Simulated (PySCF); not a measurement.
Cl$_{2}$Pb, charge +2, triplet, at a GFN2-xTB geometry of the parent state (such geometries of metal compounds can be far from the true shape) (a state made from the parent by changing its charge; the spin is typed, not shown lowest) (core potentials on Pb); PBE0/def2-SV(P) (PySCF).

Input for PySCF:
```python
from pyscf import gto, scf, dft

mol = gto.M(
    atom='''
Pb    0.01015581   -0.01565948    0.63472292
Cl    0.88949124    1.05107845   -1.52042667
Cl   -0.93847809   -0.97554448   -1.54117802
''',
    basis='def2-sv(p)',
    ecp={'Pb': 'def2-sv(p)'},
    charge=2,
    spin=2,
    verbose=4,
)

mf = dft.UKS(mol)
mf.xc = 'pbe0'
mf.kernel()
```

What the program printed (banner, timings and long lists left out):

```
PySCF version 2.14.0

[INPUT] verbose = 4
[INPUT] num. atoms = 3
[INPUT] num. electrons = 54
[INPUT] charge = 2
[INPUT] spin (= nelec alpha-beta = 2S) = 2
[INPUT] symmetry False subgroup None
[INPUT] Mole.unit = angstrom
[INPUT] Symbol           X                Y                Z      unit          X                Y                Z       unit  Magmom
[INPUT]  1 Pb     0.010155810000  -0.015659480000   0.634722920000 AA    0.019191699473  -0.029592128453   1.199452483784 Bohr   0.0
[INPUT]  2 Cl     0.889491240000   1.051078450000  -1.520426670000 AA    1.680894833800   1.986250405932  -2.873189998784 Bohr   0.0
[INPUT]  3 Cl    -0.938478090000  -0.975544480000  -1.541178020000 AA   -1.773466564005  -1.843511889531  -2.912404366999 Bohr   0.0

nuclear repulsion = 210.62606380593
number of shells = 26
number of NR pGTOs = 133
number of NR cGTOs = 62
basis = def2-sv(p)
ecp = {'Pb': 'def2-sv(p)'}

******** <class 'pyscf.dft.uks.UKS'> ********
method = UKS
initial guess = minao
damping factor = 0
level_shift factor = 0
DIIS = <class 'pyscf.scf.diis.CDIIS'>
diis_start_cycle = 1
diis_space = 8
diis_damp = 0
SCF conv_tol = 1e-09
SCF conv_tol_grad = None
SCF max_cycles = 50
direct_scf = True
direct_scf_tol = 1e-13
number electrons alpha = 28  beta = 26
XC library pyscf.dft.libxc version 7.1.2
    S. Lehtola, C. Steigemann, M. J. T. Oliveira, and M. A. L. Marques,  SoftwareX 7, 1–5 (2018)
XC functionals = pbe0
    C. Adamo and V. Barone,  J. Chem. Phys. 110, 6158 (1999)
    M. Ernzerhof and G. E. Scuseria,  J. Chem. Phys. 110, 5029 (1999)
radial grids:
    Treutler-Ahlrichs [JCP 102, 346 (1995); DOI:10.1063/1.469408] (M4) radial grids

becke partition: Becke, JCP 88, 2547 (1988); DOI:10.1063/1.454033
pruning grids: <function nwchem_prune>
grids dens level: 3
symmetrized grids: False
atomic radii adjust function: <function treutler_atomic_radii_adjust>
small_rho_cutoff = 0
Set gradient conv threshold to 3.16228e-05
tot grids = 60992
init E= -1088.86468947835

cycle= 1 E= -1109.50562563704  delta_E= -20.6  |g|= 1.77  |ddm|= 9.47

cycle= 2 E= -1104.77009421318  delta_E= 4.74  |g|= 3.67  |ddm|=  5.6

cycle= 3 E= -1111.28771432286  delta_E= -6.52  |g|= 0.696  |ddm|= 3.07
cycle= 4 E= -1111.75716005776  delta_E= -0.469  |g|= 0.31  |ddm|= 2.13
cycle= 5 E= -1111.82628289313  delta_E= -0.0691  |g|= 0.0747  |ddm|= 0.395
cycle= 6 E= -1111.83066411921  delta_E= -0.00438  |g|= 0.0208  |ddm|= 0.115
cycle= 7 E= -1111.83101867255  delta_E= -0.000355  |g|= 0.00525  |ddm|= 0.0383
cycle= 8 E= -1111.83102979739  delta_E= -1.11e-05  |g|= 0.00265  |ddm|= 0.00665
cycle= 9 E= -1111.8310325415  delta_E= -2.74e-06  |g|= 0.00184  |ddm|= 0.00521
cycle= 10 E= -1111.83103513817  delta_E= -2.6e-06  |g|= 0.000108  |ddm|= 0.00233
cycle= 11 E= -1111.83103518834  delta_E= -5.02e-08  |g|= 5.21e-05  |ddm|= 0.000606
cycle= 12 E= -1111.8310351974  delta_E= -9.07e-09  |g|= 1.72e-05  |ddm|= 0.000256
cycle= 13 E= -1111.83103519893  delta_E= -1.53e-09  |g|= 5.78e-06  |ddm|= 0.000133
cycle= 14 E= -1111.83103519903  delta_E= -9.75e-11  |g|= 2.36e-06  |ddm|= 2.73e-05
Extra cycle  E= -1111.83103519907  delta_E= -4.57e-11  |g|= 2.53e-06  |ddm|= 1.51e-05
converged SCF energy = -1111.83103519907  <S^2> = 2.0130506  2S+1 = 3.0086878
```
